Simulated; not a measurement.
Reactions of `[BH2][GeH2][CH]=O`.

Computed with an electronic-structure code on PBE0-D4/def2-TZVP structures; ΔE is electronic, products minus reactants. CCSD(T)/CBS is the MP2 limit (def2-TZVPP, def2-QZVPP) plus CCSD(T) − MP2 in def2-TZVPP, frozen cores. Functionals use def2-TZVPP. For Br, Ge, Se outer-core shells are correlated without core-valence functions, which leaves a few kJ/mol of doubt a bond. Scalar relativity is left out up to krypton. One conformer a species, not always the lowest. Close contacts that the SMILES don't draw, and that count in the energies: O···B 1.75 Å in `BC(C)=O`.

```csv
reaction,HF/CBS(def2) (kcal/mol),r2SCAN-D4 (kcal/mol),MP2/CBS(def2) (kcal/mol),PBE-D4 (kcal/mol),CCSD(T)/CBS(def2) (kcal/mol)
`[BH2][GeH2][CH]=O` + `[SiH3]O[SiH2]Br` → `BO[SiH2]Br` + `O=[CH][GeH2][SiH3]`,-10.7,-14.6,-13.4,-16.9,-13.6
`[BH2][GeH2][CH]=O` + `CCBCN` → `[NH2][GeH2][CH]=O` + `BCBCC`,-29.1,-26.8,-30.2,-24.5,-27.7
`[BH2][GeH2][CH]=O` + `CO[SiH2]O[SiH3]` → `[BH2][GeH2][O]C` + `O=C[SiH2]O[SiH3]`,19.2,20.6,19.5,20.1,19.3
`[BH2][GeH2][CH]=O` + `CC(=O)[SeH]` → `O=[CH][GeH2][SeH]` + `BC(C)=O`,-16.9,-17.6,-19.7,-17.6,-18.1
`[BH2][GeH2][CH]=O` + `CC[SeH]` → `B[Se]CC` + `O=[CH][GeH3]`,-23.8,-26.1,-27.8,-25.7,-26.2
`[BH2][GeH2][CH]=O` + `[Cl][GeH2][Cl]` → `[BH2][GeH2][Cl]` + `O=[CH][GeH2][Cl]`,-2.1,1.0,-0.4,1.3,-0.3
`[BH2][GeH2][CH]=O` + `BC=C` → `BBC=C` + `O=[CH][GeH3]`,-0.4,-0.8,1.0,-0.8,0.6
```

Largest T1 diagnostic: 0.017, for `BC(C)=O`.

Wall times of runs on species here (5 to 15 atoms): PBE-D4/def2-TZVPP single point (21 runs), 1.9 to 3.5 s each on 2 to 4 threads; CCSD(T)/def2-TZVPP single point (21 runs), 2 s to 16 min each on 2 to 4 threads, plus one NVIDIA H100 GPU for one of the runs. They ran on various AMD EPYC, Arm Neoverse and Intel Xeon processors (where recorded). Some hosts and some GPUs were shared, so the times are rough. The program was a development build.
